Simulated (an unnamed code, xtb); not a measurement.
Two isomers of C4H5Cl3

We compare I, `ClC/C=C(/Cl)CCl`, a singlet, with II, `C/C(=C\Cl)C(Cl)Cl`, a singlet. Both are isolated molecules in the gas phase, relaxed with PBE-D3(BJ)/def2-SVP, each in the lowest conformer that the search found.

Runs give these differences E(II) − E(I): GFN2-xTB −0.045 eV; HF/STO-3G +0.085 eV (at GFN2-xTB geometries); r2SCAN-D4/def2-SVP −0.157 eV (at GFN2-xTB geometries).

Question: Estimate E(II) − E(I) at the level CCSD(T)/def2-SVP + ΔMP2/def2-TZVPP.

Answer: Calculated at CCSD(T)/def2-SVP + ΔMP2/def2-TZVPP: E(II) − E(I) = −0.067 eV, so structure II lies lower.

Level by level:

```csv
level,geometry,E(II) − E(I) (eV),departure from the last row (eV),"job, with rough time for the two"
GFN2-xTB,GFN2-xTB,−0.045,+0.022,optimisation
HF/STO-3G,GFN2-xTB,+0.085,+0.152,"single point, 0.36 s"
r2SCAN-D4/def2-SVP,GFN2-xTB,−0.157,−0.090,"single point, 3.5 s"
PBE-D3(BJ)/def2-SVP,PBE-D3(BJ)/def2-SVP,−0.147,−0.080,"optimisation, 17 s"
HF/def2-SVP,PBE-D3(BJ)/def2-SVP,+0.004,+0.071,part of the CCSD(T) run
MP2/def2-SVP,PBE-D3(BJ)/def2-SVP,−0.138,−0.071,part of the CCSD(T) run
CCSD(T)/def2-SVP,PBE-D3(BJ)/def2-SVP,−0.101,−0.033,single point
CCSD(T)/def2-SVP + ΔMP2/def2-TZVPP,PBE-D3(BJ)/def2-SVP,−0.067,,"single point, 50 s"
```

As drawn, both hold the same kinds of bond in the same numbers. Structure I has 0 methyl groups, II 1.

HF/STO-3G puts the two in the other order. HF/def2-SVP finds them nearly level. The largest departure from CCSD(T)/def2-SVP + ΔMP2/def2-TZVPP is that of HF/STO-3G, 0.152 eV. The last row adds to CCSD(T) the change of the MP2 difference between the two basis sets, here +0.033 eV.

With thermal terms from frequencies at re-optimised GFN2-xTB minima (ideal gas, soft modes damped towards free rotors, one conformer each, 298.15 K, 1 atm): on the last row, ΔE + ΔZPE = −0.090, ΔH = −0.079, ΔG = −0.095 eV.

The correlated steps freeze 19 core orbitals. Codes used: unnamed code, xtb 6.7.1; the last row on 4 threads of Arm Neoverse V2 on a shared host.
